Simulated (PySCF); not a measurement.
**A series of derivatives of OCCC1=C[SiH2][SiH2]1**

Parent skeleton `[OH:1][CH2:2][CH2:3][C:4]1=[CH:5][SiH2:6][SiH2:7]1`; one hydrogen on atom 5 is replaced by X. Hydrogens on one atom are averaged.

Gas phase, single conformer, rapidly exchanging positions averaged, non-relativistic Hamiltonian. GFN2-xTB geometry; shieldings: GIAO PBE0/pcSseg-1; PySCF 2.14.

Shifts are taken against calculated references (same method and geometry level): 17O (336.08 ppm) against H2O; 13C (186.93 ppm) and 29Si (349.16 ppm) and 1H (31.72 ppm) against TMS.

Parent (X = H): O1 35.5, C2 61.6, C3 48.3, C4 184.9, C5 160.8, Si6 -69.6, Si7 -62.6, H(C2) 3.80, H(C3) 2.51 ppm. Effects are Δδ = δ(X) − δ(H), positive for deshielding.

(1) Order these by the shift of C2, most shielded first.
A. X = CHO
B. X = CH2F
C. X = propynyl

(2) Order these by the shift of O1, most shielded first.
A. X = CH2F
B. X = CHO
C. X = propynyl

(3) Order these by the shift of Si7, most shielded first.
A. X = propynyl
B. X = CHO
C. X = CH2F

## Answers

(1) B (+1.7 ppm), C (+4.5 ppm), A (+6.5 ppm).

(2) A (+0.3 ppm), B (+7.9 ppm), C (+17.9 ppm).

(3) C (-10.2 ppm), B (-6.0 ppm), A (-1.5 ppm).

Experimental scales use liquid or dissolved standards, which lie at an offset from isolated H2O (liquid H2O: subtract about 36 ppm).

Cost: 4 timed runs behind this (PBE0/pcSseg-1 NMR shielding; inputs of 17 to 22 atoms) took 52 s to 1.7 min of wall time each, on one thread of Arm Neoverse N1. The hosts were shared, so the times are rough.
